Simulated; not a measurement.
Sm V, 58 electrons, occupied as [Xe] 4f3.5 6s0.5 (fractional occupations, a model configuration). All-electron calculation, scalar-relativistic Kohn-Sham, PBEsol, spin-unpolarised, spherical densities, finite nucleus; Fermi nuclear charge, rms radius 5.0819 fm. Program: a radial shooting solver on a logarithmic mesh with Libxc functionals.

Radial electron density D(r) = 4 pi r^2 rho(r):

r (bohr),D(r) (e/bohr)
0.001988,10.90
0.002314,13.72
0.002694,17.16
0.003137,21.30
0.003622,25.92
0.004217,31.57
0.004909,37.98
0.005715,45.07
0.0066,52.21
0.007684,59.90
0.008945,67.28
0.01041,73.79
0.01203,78.58
0.014,81.64
0.0163,82.33
0.01898,80.76
0.02191,77.81
0.02551,74.46
0.0297,72.65
0.03457,74.16
0.03993,79.54
0.04648,88.84
0.05412,99.38
0.063,107.3
0.07276,108.9
0.0847,103.4
0.09861,93.02
0.1148,83.80
0.1326,81.41
0.1543,86.61
0.1797,94.10
0.2092,94.59
0.2416,83.60
0.2812,63.48
0.3274,45.20
0.3811,37.68
0.4402,40.03
0.5124,44.31
0.5965,42.60
0.6945,34.06
0.802,24.21
0.9337,16.53
1.087,12.60
1.265,10.48
1.461,8.392
1.701,5.720
1.981,3.242
2.306,1.568
2.663,0.7421
3.1,0.3504
3.609,0.1671
4.201,0.06898
4.852,0.02305
5.648,0.005041
6.576,0.0007105

D(r) has 4 maxima, at r = 0.0158, 0.0699, 0.196, 0.533 bohr, and minima at 0.0302, 0.129, 0.390 bohr, inside which lie 1.94, 11.19, 29.18 electrons.

The calculation behind this needed 0.15 s (wall time) on one thread (processor not recorded).
